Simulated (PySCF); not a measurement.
**Cf⁷⁸⁺: ionisation energy**

Cf⁷⁸⁺ [Ar] 3d2 (3F) → Cf⁷⁹⁺ [Ar] 3d1 (2D), as a difference of total energies. Computed with PySCF 2.14 in an uncontracted even-tempered set (16 s from 28 bohr⁻², ratio 2.5; 13 p from 37 bohr⁻², ratio 2.5; 7 d from 37 bohr⁻², ratio 2.5; 4 f from 130 bohr⁻², ratio 2.7; 3 g from 190 bohr⁻², ratio 2.7), with scalar relativity by spin-free X2C-1e. Correlated levels: outer shells: [Ne] frozen; virtual orbitals above 40 to 60 times the deepest correlated orbital energy dropped. The calculations carry no spin-orbit coupling.

```
                method  ionisation energy (eV)
                   UHF                 10392.4
                   LDA                 10388.0
                   PBE                 10390.6
                  PBE0                 10391.4
                r2SCAN                 10394.3
                 B97-3                 10391.3
                 B3LYP                 10392.0
    MP2 (outer shells)                 10392.1
SCS-MP2 (outer shells)                 10392.1
```

Spin-orbit coupling is strong in these open shells (close to jj coupling). The scalar numbers leave it out and a first-order estimate fails, so it can dominate the gap to the real levels.

Breit and QED terms and the two-electron picture change are absent.

For comparison: 10550 ± 120 eV (theoretical estimate listed by NIST; NIST Atomic Spectra Database, ionization energies).
